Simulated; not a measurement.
Results of a calculation; reference values are marked as such.
Task: All-electron atom: Pa4+ in [Rn] 5f1. Level of theory: scalar-relativistic Kohn-Sham, r2SCAN, spin-unpolarised, spherical densities, finite nucleus; meta-GGA in the generalised Kohn-Sham scheme; Fermi nuclear charge, rms radius 5.6995 fm (a radial shooting solver on a logarithmic mesh with Libxc functionals). Some entries of the table are withheld. Estimate them.

orbital  occ.  eigenvalue (hartree)  <r> (bohr)
1s          2             -4154.705     0.01388
2s          2                   (1)     0.05826
2p          6             -647.6508     0.05413
3s          2             -196.7850      0.1502
3p          6             -160.8971      0.1542
3d         10             -129.0736      0.1403
4s          2             -51.13043      0.3258
4p          6             -39.35703      0.3502
4d         10             -27.23725      0.3640
4f         14             -14.34713      0.3623
5s          2             -12.37927      0.6835
5p          6              -8.76901      0.7676
5d         10              -4.86595         (2)
6s          2              -3.02344       1.487
6p          6              -2.10305       1.765
5f          1              -1.37217       1.381

Result: 
(1) 2s eigenvalue (hartree): -776.0743
(2) 5d <r> (bohr): 0.9029

Run time: the calculation behind this needed 0.22 s (wall time) on one thread (processor not recorded).
